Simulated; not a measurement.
Input (CCSD(T)/def2-TZVPPD): A basis named .json is the Basis Set Exchange file of that set.

Input:
```yaml
crystal:
  periodic: [false, false, false]
  atoms:
    - {symbol: In, position_ang: [-0.00000000, -0.00000000, -0.03605115]}
    - {symbol: H, position_ang: [0.00000000, 0.00000000, 1.76650620]}
basis:
  gaussian:
    orbitals: def2-TZVPPD.json
total_charge: -1
magnetization: {spin_polarized: true, initial_magnetization: 1}
correlation: {method: ccsd_t, electrons: outside_noble_gas}
```

Output:

```
WARN dft: RAYON_NUM_THREADS=1 ignored (pool sized by the plan → 1); use --threads N
Functional definition: HF
integrals: 0.07 GiB planned
600 factors; integrals over basis functions are off by at most 1.5e-3 eV
mean field: 0.13 GiB planned
mean field evaluation 1: about -5163.2294 eV, gradient 7.9e0 eV
mean field evaluation 2: about -5163.2300 eV, gradient 7.9e0 eV
mean field evaluation 4: about -5163.8576 eV, gradient 1.2e0 eV
mean field evaluation 8: about -5163.9078 eV, gradient 3.0e-3 eV
mean field evaluation 16: about -5163.8562 eV, gradient 1.2e0 eV
mean field evaluation 32: about -5163.9078 eV, gradient 2.3e-5 eV
mean field evaluation 64: about -5163.9058 eV, gradient 3.3e-1 eV
mean field evaluation 96: about -5162.8014 eV, gradient 1.9e-1 eV
mean field evaluation 128: about -5162.2255 eV, gradient 2.4e-1 eV
mean field evaluation 160: about -5161.5032 eV, gradient 3.3e-2 eV
mean field evaluation 192: about -5161.7720 eV, gradient 1.5e-3 eV
mean field evaluation 224: about -5161.5046 eV, gradient 1.2e-2 eV
mean field evaluation 256: about -5161.3872 eV, gradient 2.0e-2 eV
mean field evaluation 288: about -5161.3315 eV, gradient 2.9e-1 eV
mean field evaluation 320: about -5161.3166 eV, gradient 6.1e-4 eV
mean field -5163.90782923 eV, -189.7701125018 hartree, gradient 1.7e-6 eV, S^2 0.771401; 16 other end points of the search recorded, 0 dependent functions left out
determinant -5163.90782923 eV, -189.7701125018 hartree, with singles and doubles -5166.19318358 eV, -189.8540977250 hartree
determinant -5162.80282670 eV, -189.7295044077 hartree, with singles and doubles -5165.03058419 eV, -189.8113729856 hartree
determinant -5162.23082902 eV, -189.7084838809 hartree, with singles and doubles -5164.31875762 eV, -189.7852138415 hartree
determinant -5162.14302419 eV, -189.7052571128 hartree, with singles and doubles -5164.16328008 eV, -189.7795001474 hartree
determinant -5161.77204583 eV, -189.6916239094 hartree, with singles and doubles -5164.03224218 eV, -189.7746845933 hartree
determinant -5161.50461545 eV, -189.6817960245 hartree, with singles and doubles -5163.69305020 eV, -189.7622195179 hartree
determinant -5161.50339956 eV, -189.6817513413 hartree, with singles and doubles -5163.77983303 eV, -189.7654087280 hartree
determinant -5161.38723085 eV, -189.6774822198 hartree, with singles and doubles -5163.56893835 eV, -189.7576584916 hartree
determinant -5161.31656245 eV, -189.6748852042 hartree, with singles and doubles -5163.06963535 eV, -189.7393094450 hartree
9 core orbitals not correlated
reference -5163.90782923 eV, -189.7701125018 hartree; 3, 2 occupied and 61, 62 virtual orbitals, 600 factors
second order -1.71568781 eV of doubles, -0.00000000 eV of singles
coupled cluster: 0.19 GiB planned
cycle   1  -2.20895273 eV  change   -1.6e-1 eV  update   2.0e-2
cycle   2  -2.21260615 eV  change   -3.7e-3 eV  update   5.4e-3
cycle   3  -2.21374947 eV  change   -1.1e-3 eV  update   2.3e-3
cycle   4  -2.21436481 eV  change   -6.2e-4 eV  update   8.4e-4
cycle   5  -2.21441742 eV  change   -5.3e-5 eV  update   3.0e-4
cycle   6  -2.21442188 eV  change   -4.5e-6 eV  update   9.9e-5
cycle   7  -2.21443624 eV  change   -1.4e-5 eV  update   3.8e-5
cycle   8  -2.21444178 eV  change   -5.5e-6 eV  update   1.3e-5
cycle   9  -2.21444101 eV  change    7.7e-7 eV  update   5.0e-6
perturbative correction -0.06270994 eV, -0.0023045478 hartree
Total energy: -5166.18498018 eV, -189.8537962558 hartree
```
